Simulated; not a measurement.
The numbers below are computed, except where a source is named.
Ionisation ladder of rhodium, from Rh19+ to Rh31+. Each ion is in the ground configuration listed by NIST, and IE = E(next ion) - E(this ion). Level of theory: Dirac Kohn-Sham, PBEsol, spin-unpolarised, spherical densities, finite nucleus; open shells fill j = l - 1/2 first; Fermi nuclear charge, rms radius 4.4945 fm (a radial shooting solver on a logarithmic mesh with Libxc functionals).

species,configuration,E (hartree),"IE, Delta-SCF (eV)","IE, NIST (eV)",kind,error (eV)
Rh19+,[Ar] 3d8,-4615.29971,860.96,857,theory,+4.0
Rh20+,[Ar] 3d7,-4583.65988,924.36,921,theory,+3.4
Rh21+,[Ar] 3d6,-4549.69017,989.33,984,theory,+5.3
Rh22+,[Ar] 3d5,-4513.33302,1055.8,1061,theory,-5.2
Rh23+,[Ar] 3d4,-4474.53186,1130.5,1131,theory,-0.5
Rh24+,[Ar] 3d3,-4432.98552,1200.5,1202,theory,-1.5
Rh25+,[Ar] 3d2,-4388.86753,1272.0,1274,theory,-2.0
Rh26+,[Ar] 3d1,-4342.12410,1344.8,1344,theory,+0.8
Rh27+,[Ar],-4292.70292,1547.1,1544,semi-emp.,+3.1
Rh28+,[Ne] 3s2 3p5,-4235.84635,1613.4,1605,semi-emp.,+8.5
Rh29+,[Ne] 3s2 3p4,-4176.55411,1680.3,1678,semi-emp.,+2.7
Rh30+,[Ne] 3s2 3p3,-4114.80320,1747.8,1763,semi-emp.,-15.2
Rh31+,[Ne] 3s2 3p2,-4050.57406,1852.3,1851,semi-emp.,+1.3

Reference values: NIST Atomic Spectra Database (exp. = measured, semi-emp. = semi-empirical, theory = theoretical value adopted there). Errors are taken from the NIST values before rounding. The ionisation energy per charge of the ion left behind rises most, in proportion, at Rh27+ ([Ar]), from 49.808 to 55.255 eV. Against the entries that are not theoretical the mean signed error is 0.0 % and the largest -0.9 %. Spin polarisation and multiplet splitting are left out, so open shells lie too high by an amount that depends on their filling.

Beside tabulated values, note that spin-unpolarised runs miss the spin-polarisation part of the exchange energy of open shells.

Time and hardware: 14 timed runs behind this took 0.04 to 2.5 s of wall time each (median 0.05 s), on one thread (processor not recorded).
